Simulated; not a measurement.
A set of 12 reactions (ligand exchange), with CCSD(T)/CBS values in kJ/mol:

```
                                                                                                          reaction     ΔE
                                                             `C[SiH](O)[SiH3]` + `C=N` → `C=N[SiH](C)[SiH3]` + H₂O   47.6
                                                      `OC[Si](O)(O)O` + `O[SiH2]S` → `O[SiH2]S[Si](O)(O)O` + CH₃OH  -87.3
                                                              `C[SiH](N)[SiH2]O` + HCl → `C[SiH](Cl)[SiH2]O` + NH₃  -60.8
                                                                `N[SiH2]C[SiH2]Cl` + NH₃ → `N[SiH2]C[SiH2]N` + HCl   49.2
                                                `OP[SiH2][SiH3]` + `[NH2][AlH2]` → `[AlH2][NH][SiH3]` + `OP[SiH3]`  -45.7
                                                   `[F][Ge]([F])([F])[GeH3]` + H–F → `[F][Ge]([F])([F])[F]` + GeH₄   -1.0
                                                                       `C[O][Mg][SH]` + HBr → `C[O][Mg][Br]` + H₂S  -76.3
                                                                 `[CH3][SbH][SH]` + CH₃SH → `C[S][SbH][CH3]` + H₂S   -2.1
                                       `[F][Ge]([F])([F])[GeH3]` + `OC[TeH]` → `OC[Te][GeH3]` + `[F][GeH]([F])[F]`  -26.0
`[OH][Al-]1([F])[O]C(C(F)(F)F)=CC(C(F)(F)F)=[O+]1` + H–F → `FC(F)(F)C1=CC(C(F)(F)F)=[O+][Al-]([F])([F])[O]1` + H₂O  -45.6
                                                               `[CH3][SnH2][F]` + `C=N` → `C=[N][SnH2][CH3]` + H–F   63.4
                                                                `[CH3][GaH][O]CF` + HCl → `[CH3][GaH][Cl]` + `OCF`  -58.0
```

Calculated with an electronic-structure code (gas phase, PBE0-D4/def2-TZVP geometries, no zero-point term in ΔE). CCSD(T)/CBS is the MP2 limit (def2-TZVPP, def2-QZVPP) plus CCSD(T) − MP2 in def2-TZVPP, frozen cores. This one scheme is used for every species. Functionals use def2-TZVPP. B3LYP here is the variant with VWN-RPA as its local correlation; programs differ in this. def2 core potentials past Kr. For Br, Ga, Ge, Mg, Sb, Sn, Te outer-core shells are correlated without core-valence functions, which leaves a few kJ/mol of doubt a bond. Scalar relativity is left out up to krypton. Each species was taken in one conformer, which may not be the lowest.

Q: Give the mean, mean absolute and largest difference (level minus CCSD(T)/CBS, kJ/mol) for: PBE-D4, r2SCAN-D4, PBE0-D4, B3LYP-D4, ωB97M-V, B2PLYP, PBE, r2SCAN, PBE0, B3LYP, HF/def2-TZVPP, MP2/def2-TZVPP, CCSD/def2-TZVPP, HF/CBS(def2). (An estimate is asked.)

A: The calculation gave: 
```tsv
level	mean	mean absolute	largest
PBE-D4	3.8	5.0	20.6
r2SCAN-D4	0.6	3.6	10.6
PBE0-D4	1.3	3.7	14.0
B3LYP-D4	1.7	2.2	8.6
ωB97M-V	0.7	3.3	9.4
B2PLYP	0.9	3.9	-10.8
PBE	5.1	6.3	19.8
r2SCAN	0.9	4.1	12.2
PBE0	2.4	4.4	13.0
B3LYP	3.7	5.9	17.2
HF/def2-TZVPP	-3.5	14.0	-37.5
MP2/def2-TZVPP	-3.3	4.4	-12.8
CCSD/def2-TZVPP	-0.1	4.1	-15.9
HF/CBS(def2)	-3.6	14.7	-39.8
```

The largest T1 diagnostic in the set is 0.015, for `[OH][Al-]1([F])[O]C(C(F)(F)F)=CC(C(F)(F)F)=[O+]1` (customary mark 0.02).

CCSD(T)/CBS is a level of theory with its own doubt, and the functionals carry their triple-zeta basis error, so these figures describe this set and don't rank the functionals.

Wall-clock times of runs on species here (2 to 18 atoms): PBE-D4/def2-TZVPP single point (39 runs), 0.2 to 5.5 s each on 2 to 11 threads, plus one NVIDIA H100 GPU for 4 of the runs; r2SCAN-D4/def2-TZVPP single point (39 runs), 0.45 to 10 s each on 2 to 11 threads, plus one NVIDIA H100 GPU for 4 of the runs; B97M-V/def2-TZVPP single point (28 runs), 0.45 to 12 s each on 2 to 11 threads, plus one NVIDIA H100 GPU for 2 of the runs; CCSD(T)/def2-QZVPP single point (12 runs), 0.75 to 87 s each on 2 to 4 threads, plus one NVIDIA H100 GPU for one of the runs; PBE0-D4/def2-TZVP relaxation (39 runs), 0.6 to 87 s each on 2 to 11 threads, plus one NVIDIA H100 GPU for 4 of the runs; CCSD(T)/def2-TZVPP single point (39 runs), 0.25 s to 22 min each on 2 to 11 threads, plus one NVIDIA H100 GPU for 5 of the runs. They ran on various AMD EPYC, Arm Neoverse and Intel Xeon processors (where recorded). Some hosts and some GPUs were shared with other jobs. The program was a development build.
